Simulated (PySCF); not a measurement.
Compounds:

A. SMILES C=N[SiH2][Si@@H](OC)O[SiH3]
B. SMILES COC(=O)[C@@]1(C#N)O[C@H]1F
C. SMILES Cc1c[nH]c2ccccc12

Spectrum 1. ¹³C{¹H} NMR (computed): δ 169.4 (C), 118.1 (C), 93.1 (CH), 55.4 (CH3), 46.9 (C).

Spectrum 2. ¹³C{¹H} NMR (computed): δ 172.2 (CH2), 53.0 (CH3).

Spectrum 3. ¹³C{¹H} NMR (computed): δ 140.2 (C), 132.3 (C), 127.0 (CH), 124.8 (CH), 124.1 (CH), 123.7 (CH), 117.2 (C), 114.3 (CH), 12.6 (CH3).

Theoretical values (PySCF 2.14.0 with density-fitted response routines): shielding tensors at PBE0/pcSseg-1 (GIAO), structure optimised with GFN2-xTB. Non-relativistic Hamiltonian, fast rotation and ring inversion assumed for equivalent nuclei, single conformer, no solvent.

Referencing at the same level of theory: ¹³C (186.93 ppm) vs TMS. Splittings of carbon signals by F and P are missing where no couplings were computed. Shifts are as computed. Against solution values, carbons near 30 ppm lie about +3 ppm off and those near 130 ppm about +5 ppm. Of 1211 compounds with measured shifts, 218 miss one by over three times the rms of a fit or turn the order of signals round; such compounds aren't used in these exercises.

Problem. Which spectrum belongs to which compound?

Solution. 1–B, 2–A, 3–C.

- Spectrum 1 (B): 5 ¹³C signals; δC 169.4 is an ester carbonyl carbon; δC 118.1 is a nitrile carbon.
- Spectrum 2 (A): 2 ¹³C signals; δC 53.0 is a methyl carbon bonded to O; δC 172.2 is a C=N carbon.
- Spectrum 3 (C): 9 ¹³C signals; δC 127.0 is an aromatic CH; δC 12.6 is a methyl carbon on an aromatic ring.

Timing: 3 timed runs behind this (PBE0/pcSseg-1 NMR shielding; inputs of 14 to 19 atoms) took 22 to 76 s of wall time each, on one thread of Arm Neoverse N1 or Arm Neoverse V2 (where recorded). Some hosts were shared with other jobs.
